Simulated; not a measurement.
Input for the program: R-wB97M-V/def2-TZVPP on H6O9Si3 (SMILES O[Si]1(O)O[Si](O)(O)O[Si](O)(O)O1).

Input:
```yaml
crystal:
  periodic: [false, false, false]
  atoms:
    - {symbol: O, position_ang: [2.10656448, -1.95345674, 0.80814468]}
    - {symbol: Si, position_ang: [1.49125754, -0.85341789, -0.25279127]}
    - {symbol: O, position_ang: [2.44640964, -0.65208263, -1.57997820]}
    - {symbol: O, position_ang: [0.01195277, -1.31113219, -0.82577752]}
    - {symbol: Si, position_ang: [-1.47787578, -0.61604153, -0.67276358]}
    - {symbol: O, position_ang: [-2.42464112, -1.73848903, 0.07424419]}
    - {symbol: O, position_ang: [-2.08741150, -0.14240891, -2.12824376]}
    - {symbol: O, position_ang: [-1.33056361, 0.76149210, 0.22548658]}
    - {symbol: Si, position_ang: [-0.01343905, 1.46949361, 0.92553522]}
    - {symbol: O, position_ang: [-0.33873942, 1.53075899, 2.53944771]}
    - {symbol: O, position_ang: [0.29777722, 2.95571247, 0.28634031]}
    - {symbol: O, position_ang: [1.31857582, 0.54966185, 0.60026761]}
    - {symbol: H, position_ang: [2.18776080, -2.85674074, 0.48025177]}
    - {symbol: H, position_ang: [3.32919030, -0.30039892, -1.41552290]}
    - {symbol: H, position_ang: [-3.31335681, -1.44992826, 0.31287590]}
    - {symbol: H, position_ang: [-2.15398794, -0.82932364, -2.80184992]}
    - {symbol: H, position_ang: [0.37772408, 1.84569446, 3.10294152]}
    - {symbol: H, position_ang: [-0.42719742, 3.59070700, 0.32129167]}
basis:
  gaussian:
    orbitals: def2-TZVPP
hamiltonian:
  xc: {name: wB97M-V}
scf: {lower_state_search: off}
```

It printed:

```
WARN dft: RAYON_NUM_THREADS=8 ignored (pool sized by the plan → 8); use --threads N
Functional definition: wB97M-V
these checks for a lower state are left out or cut short: stability, starts, cluster_reference, orbital_swaps, neighbouring_geometries, increment
integrals: 1.49 GiB planned
2586 factors; their error is unknown
integrals: 1.53 GiB planned
525 factors; integrals over basis functions are off by at most 6.0e-6 eV
mean field: 9.06 GiB planned
mean field evaluation 1: about -42152.5939 eV, gradient 1.2e2 eV
mean field evaluation 2: about -42152.6158 eV, gradient 1.3e2 eV
mean field evaluation 4: about -42175.4040 eV, gradient 2.6e0 eV
mean field evaluation 8: about -42175.4275 eV, gradient 2.5e-2 eV
mean field evaluation 16: about -42175.4670 eV, gradient 9.9e-5 eV
mean field -42175.46697069 eV, -1549.9198236145 hartree, gradient 1.7e-6 eV, S^2 0.000000; 0 other end points of the search recorded, 0 dependent functions left out
reference -42175.46703786 eV, -1549.9198260830 hartree; 60, 60 occupied and 429, 429 virtual orbitals, 2586 factors
Total energy: -42175.46703786 eV, -1549.9198260830 hartree
Checks for a lower state left out: stability, starts, cluster_reference, orbital_swaps, neighbouring_geometries, increment
```

Self-consistency was reached.

Cost: roughly 50 core-seconds.
